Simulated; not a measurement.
Values are calculated unless marked as measured or tabulated.
All-electron atom: U XI in [Hg] 6p2. Code: a radial shooting solver on a logarithmic mesh with Libxc functionals. Model: scalar-relativistic Kohn-Sham, BLYP, spin-polarised, spherical densities, finite nucleus; open shells are filled with parallel spins first (spin-orbit coupling, left out, can overturn this in heavy ions); Fermi nuclear charge, rms radius 5.8571 fm.

Normalised radial functions P(r) = r R(r), r in bohr:

```
   r/bohr * 5p down, o 5d up, + 6p down (the largest magnitude, 1.4, reaches the edge; | marks zero, & curves that meet)
0.0006317                             &
0.0007295                             &
0.0008425                             &
 0.000973                             &
 0.001124                             &
 0.001298                             &
 0.001499                             &
 0.001731                             &
 0.001999                             &
 0.002309                             &
 0.002666                             &
 0.003079                             &*
 0.003556                             &*
 0.004107                             &*
 0.004743                             o&
 0.005434                             o&
 0.006275                             o+*
 0.007247                             o+*
  0.00837                             o+ *
 0.009666                             o +*
  0.01116                             o + *
  0.01289                             o +  *
  0.01489                             |o + *
   0.0172                             |o +  *
  0.01986                             |o +   *
  0.02293                             | o +  *
  0.02649                             | o +   *
  0.03059                             |  o+   *
  0.03533                             |   &  *
   0.0408                             |  + o*
  0.04712                             | +  *o
  0.05441                             |+*    o
  0.06284                            &|       o
  0.07258                        *  + |        o
  0.08382                     *   +   |         o
   0.0968                   *    +    |        o
   0.1118                  *     +    |       o
   0.1291                    *   +    |    o
   0.1491                        * +  |o
   0.1722                          o  &
   0.1989                     o       |   +  *
   0.2297                 o           |      +     *
   0.2652               o             |       +       *
   0.3063                o            |      +      *
   0.3538                    o        |  +    *
   0.4086                           &*|
   0.4718                  *   +      |     o
   0.5406         *         +         |             o
   0.6243   *              +          |                   o
    0.721  *                  +       |                       o
   0.8327     *                     + |                       o
   0.9616          *                  |     +               o
    1.111                *            |            +   o
    1.283                     *       |           o     +
    1.481                         *   |       o          +
    1.711                           * |   o            +
    1.976                            *| o          +
    2.282                             *o       +
    2.635                             &    +
    3.043                             & +
    3.514                             &+
    4.059                             &
    4.687                             &
```

5p down: eigenvalue -348.58 eV, 3 radial nodes at r = 0.0597, 0.171, 0.405 bohr, <r> = 0.744 bohr, 90 % of the charge inside 1.05 bohr. 5d up: eigenvalue -238.56 eV, 2 radial nodes at r = 0.156, 0.426 bohr, <r> = 0.860 bohr, 90 % of the charge inside 1.24 bohr. 6p down (empty): eigenvalue -140.85 eV, 4 radial nodes at r = 0.0595, 0.169, 0.388, 0.865 bohr, <r> = 1.52 bohr, 90 % of the charge inside 2.13 bohr.

Time and hardware: the calculation behind this needed 0.48 s of wall time on one thread of Intel Xeon Platinum 8259CL. The host was shared, so the time is rough.
